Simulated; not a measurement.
Program: an electronic-structure code. Geometries: PBE0-D4/def2-TZVP. ΔE: electronic, gas phase. CCSD(T)/CBS adds triple-zeta CCSD(T) − MP2 to the extrapolated MP2 energy (def2 sets, frozen cores). Functionals use def2-TZVPP.

`Cc1ccnc(C)c1` → `Cc1cccc(C)n1`  (isomerisation)

`Cc1ccnc(C)c1`:

```xyz
17

C     1.207    2.214   -0.262
C     0.596    0.920    0.174
C     0.798    0.417    1.453
C     0.225   -0.797    1.793
N    -0.517   -1.524    0.969
C    -0.721   -1.052   -0.261
C    -1.565   -1.892   -1.166
C    -0.183    0.159   -0.687
H     0.727    2.599   -1.162
H     1.132    2.970    0.522
H     2.270    2.080   -0.482
H     1.392    0.962    2.179
H     0.371   -1.206    2.790
H    -1.680   -1.437   -2.151
H    -1.118   -2.881   -1.285
H    -2.555   -2.039   -0.728
H    -0.378    0.507   -1.696
```

`Cc1cccc(C)n1`:

Z-matrix (Å, degrees):
```
C
C 1 1.497
H 1 1.089 2 109.7
H 1 1.093 2 111.1 3 120.5
H 1 1.093 2 111.0 3 -120.3
N 2 1.332 1 117.0 3 1.2
C 2 1.392 1 121.0 3 -178.9
C 6 1.332 2 119.3 1 179.9
C 7 1.383 2 118.8 1 -179.9
H 7 1.084 2 120.2 1 0.1
C 8 1.497 6 117.0 2 179.9
C 8 1.391 6 122.0 2 0.0
H 9 1.085 7 120.5 2 180.0
H 11 1.089 8 109.7 6 0.7
H 11 1.093 8 111.0 6 -119.7
H 11 1.093 8 111.1 6 121.1
H 12 1.084 8 120.2 6 180.0
```

| species | PBE energy (Eh) |
| --- | --- |
| `Cc1ccnc(C)c1` | -326.61281 |
| `Cc1cccc(C)n1` | -326.61369 |

(1) Work out ΔE.

Largest T1 diagnostic among the species: 0.012.

Answers

(1) ΔE = (-326.61369) − (-326.61281) = -0.00088 Eh = -0.6 kcal/mol. CCSD(T)/CBS gives -0.5 kcal/mol.

Leaving LDA and LC-ωPBE aside and taking each functional with its dispersion term where it has one, the values, not all of them listed here, spread over 0.1 kcal/mol, from CAM-B3LYP-D4 to BHLYP-D4.

Wall-clock times of runs on species here (17 atoms): BHLYP-D4/def2-TZVPP single point (2 runs), 4.3 to 8.5 s each; LC-wPBE/def2-TZVPP single point (2 runs), 7 to 7.5 s each; PBE0-D4/def2-TZVPP single point (2 runs), 6 to 9.5 s each; B3LYP-D4/def2-TZVPP single point (2 runs), 6 to 13 s each; CCSD(T)/def2-TZVPP single point (2 runs), 17 to 23 s each; PBE0-D4/def2-TZVP relaxation (2 runs), 19 s to 2 min each. They ran on one NVIDIA H100 GPU, with 2 threads of AMD EPYC 7R13. The hosts and some GPUs were shared, so the times are rough. The program was a development build.
